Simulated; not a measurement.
Tl I, 81 electrons, occupied as [Hg] 6p(up 0.5, down 0.5) (fractional occupations, a model configuration). Method: scalar-relativistic Kohn-Sham, PBE, spin-polarised, spherical densities, point nucleus; computed with a radial shooting solver on a logarithmic mesh with Libxc functionals.

Unscreened Slater integrals over Kohn-Sham orbitals (cm^-1). They are taken over the spin-up orbitals.

\begin{tabular}{lr}
integral & value \\ \hline
F0(6p,6p) & 51836 \\
F2(6p,6p) & 26510 \\
F0(6p,6s) & 61374 \\
G1(6p,6s) & 33329 \\
F0(6p,5d) & 67000 \\
F2(6p,5d) & 17480 \\
G1(6p,5d) & 7291.3 \\
G3(6p,5d) & 5689.8 \\
F0(6p,5p) & 68481 \\
F2(6p,5p) & 11825 \\
G0(6p,5p) & 1757.8 \\
G2(6p,5p) & 2334.5 \\
F0(6s,6s) & 80018 \\
F0(6s,5d) & 96003 \\
G2(6s,5d) & 20978 \\
F0(6s,5p) & 100460 \\
G1(6s,5p) & 6853.2 \\
F0(5d,5d) & 143190 \\
F2(5d,5d) & 73796 \\
F4(5d,5d) & 48835 \\
F0(5d,5p) & 163330 \\
F2(5d,5p) & 80841 \\
G1(5d,5p) & 97549 \\
G3(5d,5p) & 60443 \\
F0(5p,5p) & 195900 \\
F2(5p,5p) & 105580 \\
\end{tabular}

Derived for the open shells (J is the average intra-shell exchange parameter used in DFT+U). 6p: J = F2/5 = 5302 cm^-1.

Cost: the run behind this needed 0.33 s on one thread of Arm Neoverse V2. The host was shared with other jobs, which can slow a run.
